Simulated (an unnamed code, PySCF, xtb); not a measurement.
Dimer: HF (SMILES F) (first 2 atoms) with H4OSi (SMILES O[SiH3]); geometry from B3LYP-D3(BJ)/def2-TZVP, rigid monomers moved along the line of their centres of mass till H2···O3 is 2.35 Å.
(charge 0, multiplicity 1):
```json
[
 {"atom": "F", "x (Å)": "1.0115", "y (Å)": "-1.0279", "z (Å)": "0.1895"},
 {"atom": "H", "x (Å)": "0.8410", "y (Å)": "-0.8343", "z (Å)": "1.0964"},
 {"atom": "O", "x (Å)": "0.2519", "y (Å)": "-0.2281", "z (Å)": "3.2910"},
 {"atom": "Si", "x (Å)": "-0.9512", "y (Å)": "0.7950", "z (Å)": "3.8385"},
 {"atom": "H", "x (Å)": "0.8047", "y (Å)": "-0.6852", "z (Å)": "3.9307"},
 {"atom": "H", "x (Å)": "-1.9221", "y (Å)": "0.0469", "z (Å)": "4.6678"},
 {"atom": "H", "x (Å)": "-1.5877", "y (Å)": "1.3192", "z (Å)": "2.6189"},
 {"atom": "H", "x (Å)": "-0.3651", "y (Å)": "1.8872", "z (Å)": "4.6470"}
]
```

Interaction energies are E(AB) − E(A) − E(B) at the monomers' geometry in the complex; basis-set methods are counterpoise corrected. Rows marked so take none.

Cores are frozen in the correlated methods. CBS(a, b) extrapolates the correlation energy as X⁻³ and adds the Hartree–Fock energy of set b. Rows in 3-21G, 6-31G* carry no dispersion term and start afresh at each structure (6-31G* with six Cartesian d functions). MP2/6-31G* freezes PySCF's default core.

The values were computed with the unnamed code with Gaussian orbitals; PySCF for 3-21G rows, 6-31G* rows; xtb for the GFN methods. Values without a source in brackets are computed.

```
level                                                                 interaction energy (kcal/mol)
--------------------------------------------------------------------  -----------------------------
GFN-FF                                                                                        -5.88
HF/3-21G (no counterpoise)                                                                    -8.80
HF/aug-cc-pV(D+d)Z                                                                            -4.86
PBE0/def2-TZVPPD                                                                              -4.94
wB97X-V/def2-TZVPPD                                                                             [?]
wB97M-V/def2-TZVPPD                                                                           -5.08
MP2/6-31G*                                                                                      [?]
CCSD(T)/aug-cc-pV(D+d)Z                                                                       -4.87
MP2/CBS(aug-cc-pV(D+d)Z, aug-cc-pV(T+d)Z) + ΔCCSD(T)/aug-cc-pV(D+d)Z                          -5.08
```

**Question.** Fill in the missing entries.

**Answer.** 
- wB97X-V/def2-TZVPPD, interaction energy (kcal/mol): -5.18
- MP2/6-31G*, interaction energy (kcal/mol): -5.51
